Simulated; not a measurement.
Results of a calculation; reference values are marked as such.
Polarisability of neutral lawrencium, [Rn] 5f14 7s2 7p1, at imaginary frequency. Code: a radial shooting solver on a logarithmic mesh with Libxc functionals. Model: scalar-relativistic Kohn-Sham, LDA (Slater exchange, Perdew-Wang correlation), spin-polarised, spherical densities, finite nucleus; open shells are filled with parallel spins first (spin-orbit coupling, left out, can overturn this in heavy ions); Fermi nuclear charge, rms radius 5.95 fm (estimated from 0.836 A^(1/3) + 0.57 fm). Response by self-consistent Sternheimer equations with the Hartree and adiabatic LDA kernel, the relativistic mass of each level held fixed and spin-orbit coupling left out.

w (hartree),alpha1(iw) (bohr^3)
0.00266,169.2
0.0143,165.7
0.0360,148.2
0.0697,114.5
0.118,79.79
0.186,52.47
0.280,33.13
0.413,20.50
0.605,12.70
0.892,7.950
1.35,4.930
2.12,2.882
3.59,1.471
6.94,0.5720
17.5,0.1276

Static values: alpha1 = 169.4 bohr^3 (25.10 angstrom^3; uncoupled 160.1). C6 = 2520, triple-dipole C9 = 290800 atomic units. One-pole (London) frequency 4 C6 / (3 alpha1^2) = 0.117 hartree, against 0.079 for minus the highest occupied eigenvalue. Recommended static value: 320 bohr^3 (Schwerdtfeger and Nagle, 2023 table).

Time and hardware: the run behind this took 2.8 s of wall time on one thread (processor not recorded).
